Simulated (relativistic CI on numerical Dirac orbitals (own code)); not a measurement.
# Line list: Electric-dipole lines, Cm49+

Calculated at this level of theory: Dirac-Coulomb-Breit CI, orbitals from a KLI potential per configuration, model QED, unscaled Slater integrals (own radial code, finite nucleus).

Configuration list (outside the closed core [Ar] 3d10): 4s²4p⁶4d¹⁰4f, 4s²4p⁶4d⁹4f², 4s²4p⁵4d¹⁰4f², 4s²4p⁶4d¹⁰5s, 4s²4p⁶4d¹⁰5p, 4s4p⁶4d¹⁰4f², 4s²4p⁶4d⁹4f5s, 4s²4p⁶4d¹⁰5d, 4s²4p⁶4d¹⁰5f, 4s²4p⁶4d⁹4f5p, 4s²4p⁶4d¹⁰5g, 4s²4p⁶4d¹⁰6s, 4s²4p⁵4d¹⁰4f5s, 4s²4p⁶4d¹⁰6p, 4s²4p⁶4d⁹4f5f, 4s²4p⁶4d¹⁰6d, 4s²4p⁶4d¹⁰6f, 4s4p⁶4d¹⁰5s², 4s²4p⁶4d¹⁰7s, 4s²4p⁶4d¹⁰7p, 4s4p⁶4d¹⁰4f5p, 4s4p⁶4d¹⁰5p², 4s²4p⁶4d¹⁰8s, 4p⁶4d¹⁰4f³, 4p⁶4d⁹4f⁴, 4p⁵4d¹⁰4f⁴, 4p⁶4d⁹4f³5s. Double excitations out of closed p, d and f shells are left out; levels of such configurations are missing from the list, as are those of other unlisted configurations, and high levels can miss mixing partners. These lack a partner that the ground configuration has and come out too high: 4s²4p⁶4d⁹4f5p, 4s²4p⁵4d¹⁰4f5s, 4s²4p⁶4d⁹4f5f.

```csv
λ vac (nm),Lower,Upper,A (s⁻¹),E lower (Ry),E upper (Ry)
1.0387,4s²4p⁶4d¹⁰4f ²F°7/2 [2],4s²4p⁵4d¹⁰4f5s ²D5/2 [364],8.46e+12,1.4440,89.1777
1.0401,4s²4p⁶4d¹⁰4f ²F°7/2 [2],4s²4p⁵4d¹⁰4f5s ²F7/2 [361],1.00e+13,1.4440,89.0548
1.0422,4s²4p⁶4d¹⁰4f ²F°5/2 [1],4s²4p⁵4d¹⁰4f5s ²F5/2 [348],1.15e+13,0.0000,87.4387
1.0429,4s²4p⁶4d¹⁰4f ²F°5/2 [1],4s²4p⁵4d¹⁰4f5s ⁴F7/2 [347],6.87e+12,0.0000,87.3799
1.0465,4s²4p⁶4d¹⁰4f ²F°5/2 [1],4s²4p⁵4d¹⁰4f5s ²G7/2 [344],8.85e+12,0.0000,87.0775
1.0482,4s²4p⁶4d¹⁰4f ²F°7/2 [2],4s²4p⁵4d¹⁰4f5s ²G9/2 [353],1.17e+13,1.4440,88.3835
1.0577,4s²4p⁶4d¹⁰4f ²F°5/2 [1],4s²4p⁶4d¹⁰5g ²G7/2 [338],4.73e+13,0.0000,86.1592
1.0735,4s²4p⁶4d¹⁰4f ²F°7/2 [2],4s²4p⁶4d¹⁰5g ²G9/2 [339],4.88e+13,1.4440,86.3301
1.1739,4s²4p⁶4d¹⁰4f ²F°5/2 [1],4s²4p⁶4d⁹4f5p ²F5/2 [274],7.42e+12,0.0000,77.6260
1.1739,4s²4p⁶4d¹⁰4f ²F°7/2 [2],4s²4p⁶4d⁹4f5p ²F7/2 [294],5.71e+12,1.4440,79.0699
1.1777,4s²4p⁶4d¹⁰4f ²F°5/2 [1],4s²4p⁶4d⁹4f5p ²G7/2 [269],7.29e+12,0.0000,77.3736
1.1798,4s²4p⁶4d¹⁰4f ²F°7/2 [2],4s²4p⁶4d⁹4f5p ²G9/2 [289],6.92e+12,1.4440,78.6823
1.2510,4s²4p⁶4d¹⁰4f ²F°5/2 [1],4s²4p⁶4d⁹4f5p ²F5/2 [227],5.29e+12,0.0000,72.8402
1.2544,4s²4p⁶4d¹⁰4f ²F°7/2 [2],4s²4p⁶4d⁹4f5p ²F7/2 [236],7.02e+12,1.4440,74.0889
1.2561,4s²4p⁶4d¹⁰4f ²F°7/2 [2],4s²4p⁶4d⁹4f5p ²H9/2 [235],2.69e+12,1.4440,73.9913
1.2624,4s²4p⁶4d¹⁰4f ²F°7/2 [2],4s²4p⁶4d⁹4f5p ²G9/2 [231],4.23e+12,1.4440,73.6267
1.2641,4s²4p⁶4d¹⁰4f ²F°5/2 [1],4s²4p⁶4d⁹4f5p ²G7/2 [223],5.27e+12,0.0000,72.0882
1.9554,4s²4p⁶4d⁹4f² ²L15/2 [79],4s²4p⁵4d¹⁰4f² ²K°13/2 [247],8.18e+12,29.4398,76.0430
1.9613,4s²4p⁶4d⁹4f² ⁴K13/2 [71],4s²4p⁵4d¹⁰4f² ⁴I°11/2 [240],8.07e+12,28.9212,75.3828
2.8469,4s²4p⁶4d¹⁰4f ²F°5/2 [1],4s²4p⁶4d⁹4f² ²F5/2 [105],1.18e+13,0.0000,32.0088
2.8654,4s²4p⁶4d¹⁰4f ²F°7/2 [2],4s²4p⁶4d⁹4f² ²D5/2 [109],1.07e+13,1.4440,33.2465
2.8684,4s²4p⁶4d¹⁰4f ²F°5/2 [1],4s²4p⁶4d⁹4f² ²D3/2 [103],1.01e+13,0.0000,31.7695
2.8713,4s²4p⁶4d¹⁰4f ²F°7/2 [2],4s²4p⁶4d⁹4f² ²F7/2 [108],1.12e+13,1.4440,33.1812
2.9406,4s²4p⁶4d¹⁰4f ²F°7/2 [2],4s²4p⁶4d⁹4f² ²G9/2 [106],7.27e+12,1.4440,32.4327
3.0078,4s²4p⁶4d¹⁰4f ²F°5/2 [1],4s²4p⁶4d⁹4f² ²G7/2 [88],3.14e+12,0.0000,30.2968
3.0152,4s²4p⁶4d¹⁰4f ²F°5/2 [1],4s²4p⁶4d⁹4f² ²G7/2 [87],2.60e+12,0.0000,30.2229
3.4958,4s²4p⁶4d¹⁰4f ²F°5/2 [1],4s²4p⁶4d⁹4f² ²G7/2 [52],8.83e+11,0.0000,26.0678
3.5058,4s²4p⁶4d⁹4f² ⁴I15/2 [35],4s²4p⁵4d¹⁰4f² ²I°13/2 [138],1.35e+12,25.1545,51.1478
3.5084,4s²4p⁶4d¹⁰4f ²F°7/2 [2],4s²4p⁶4d⁹4f² ⁴P5/2 [63],6.11e+11,1.4440,27.4176
3.5126,4s²4p⁶4d⁹4f² ²L17/2 [23],4s²4p⁵4d¹⁰4f² ²K°15/2 [128],1.91e+12,24.3543,50.2970
3.5146,4s²4p⁶4d⁹4f² ⁴I13/2 [25],4s²4p⁵4d¹⁰4f² ⁴H°11/2 [129],1.46e+12,24.4274,50.3553
3.5163,4s²4p⁶4d⁹4f² ²K13/2 [6],4s²4p⁵4d¹⁰4f² ²I°11/2 [114],1.98e+12,22.7364,48.6523
3.5163,4s²4p⁶4d⁹4f² ⁴K17/2 [40],4s²4p⁵4d¹⁰4f² ⁴I°15/2 [142],1.90e+12,25.4022,51.3179
3.5171,4s²4p⁶4d⁹4f² ⁴G7/2 [5],4s²4p⁵4d¹⁰4f² ⁴G°7/2 [113],8.13e+11,22.5644,48.4740
3.5201,4s²4p⁶4d⁹4f² ⁴K15/2 [16],4s²4p⁵4d¹⁰4f² ⁴I°13/2 [122],1.93e+12,23.9286,49.8162
3.5297,4s²4p⁶4d⁹4f² ⁴I11/2 [9],4s²4p⁵4d¹⁰4f² ⁴H°9/2 [116],1.44e+12,23.0274,48.8448
3.5310,4s²4p⁶4d⁹4f² ⁴H13/2 [20],4s²4p⁵4d¹⁰4f² ⁴G°11/2 [124],1.75e+12,24.2028,50.0105
3.5313,4s²4p⁶4d⁹4f² ⁴F3/2 [3],4s²4p⁵4d¹⁰4f² ⁴G°5/2 [112],9.37e+11,22.2900,48.0953
3.5325,4s²4p⁶4d⁹4f² ⁴F5/2 [4],4s²4p⁵4d¹⁰4f² ⁴G°5/2 [112],8.04e+11,22.2984,48.0953
3.5396,4s²4p⁶4d⁹4f² ²H9/2 [13],4s²4p⁵4d¹⁰4f² ²G°7/2 [119],1.77e+12,23.5365,49.2810
3.5488,4s²4p⁶4d¹⁰4f ²F°7/2 [2],4s²4p⁶4d⁹4f² ⁴F7/2 [62],6.08e+11,1.4440,27.1219
3.5549,4s²4p⁶4d⁹4f² ⁴G7/2 [11],4s²4p⁵4d¹⁰4f² ⁴F°5/2 [117],1.21e+12,23.2792,48.9132
3.5584,4s²4p⁶4d⁹4f² ⁴H11/2 [18],4s²4p⁵4d¹⁰4f² ⁴G°9/2 [120],1.19e+12,24.0958,49.7048
3.5599,4s²4p⁶4d¹⁰4f ²F°7/2 [2],4s²4p⁶4d⁹4f² ²H9/2 [60],4.13e+11,1.4440,27.0419
3.5605,4s²4p⁶4d⁹4f² ⁴H9/2 [7],4s²4p⁵4d¹⁰4f² ⁴G°7/2 [113],1.05e+12,22.8805,48.4740
```

Terms are leading LS components. Brackets give the number of a level in order of energy, since labels repeat. The list gives strong lines, with weight on those to low levels, without lines whose two gauges differ by over a factor of 2.5, among the lowest 400 of 3043 levels, so that lines to higher ones, which can be the strongest, are missing. Levels whose partners in the same complex of configurations lie outside the list can be far off, and so can their lines. Rates are taken at the computed energies, electric ones in the length gauge.

At this charge energies of transitions that change n are usually good to better than 1 %, and those within a shell (Δn = 0) to a few per cent.

LS names give the leading component of a level, which can be under half, so a name can repeat, a term be missing and a line seem to break the LS rules.

The run behind this needed 3.9 s of wall time on one thread of Intel Xeon Platinum 8375C (Ice Lake). The host was shared with other jobs, which can slow a run.
